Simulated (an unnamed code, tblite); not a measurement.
Forces on AlMe2(k2-BH4) (C2H10AlB) at its B3LYP-D4/def2-SVP geometry. The state is a singlet with charge 0.

The xTB rows come from tblite.

GFN1-xTB (tblite), largest force 0.72 eV/Å:

```xyz
14
positions Å, forces eV/Å
Al   -0.044   -0.108   -0.143   -0.087   -0.215   -0.286
B     0.475    1.176    1.566    0.169    0.418    0.558
C     1.437   -1.023   -1.024    0.322   -0.209   -0.201
C    -1.934   -0.207   -0.615   -0.419   -0.027   -0.116
H     1.310   -2.119   -0.981    0.093    0.199   -0.017
H     2.410   -0.781   -0.566   -0.121   -0.111   -0.159
H     1.493   -0.756   -2.094    0.060   -0.068    0.203
H    -2.566    0.395    0.059    0.021   -0.143   -0.181
H    -2.301   -1.248   -0.579    0.003    0.226    0.003
H    -2.107    0.152   -1.645   -0.035   -0.056    0.215
H     1.627    1.285    1.911   -0.188    0.104    0.097
H    -0.392    1.771    2.159    0.231    0.003    0.045
H     0.180   -0.074    1.615   -0.038   -0.151   -0.008
H     0.411    1.538    0.335   -0.011    0.031   -0.153
```

GFN2-xTB (tblite), largest force 0.77 eV/Å:

```
Al 0.100 0.249 0.332
B 0.182 0.451 0.601
C 0.194 -0.247 -0.270
C -0.341 -0.113 -0.211
H 0.182 0.208 -0.087
H -0.141 -0.115 -0.166
H 0.135 -0.152 0.207
H 0.035 -0.154 -0.194
H -0.085 0.276 -0.044
H -0.136 -0.097 0.240
H -0.579 -0.003 -0.109
H 0.474 -0.257 -0.238
H 0.003 0.059 -0.096
H -0.021 -0.105 0.035
```

PBE-D4/def2-TZVP (unnamed code), largest force 0.15 eV/Å:

```
Al -0.005 -0.012 -0.016
B -0.024 -0.060 -0.079
C 0.111 -0.066 -0.062
C -0.142 -0.006 -0.034
H 0.005 0.079 -0.002
H -0.076 -0.012 -0.027
H -0.008 -0.018 0.077
H 0.056 -0.043 -0.047
H 0.031 0.077 -0.002
H 0.017 -0.028 0.077
H -0.101 -0.014 -0.037
H 0.073 -0.056 -0.058
H 0.031 0.070 0.113
H 0.033 0.088 0.098
```

Wall time with 14 atoms in the input: PBE-D4/def2-TZVP single point in the unnamed code, 3.3 s on 2 threads, on Arm Neoverse V1. The hosts were shared with other jobs. The unnamed code was a development build.
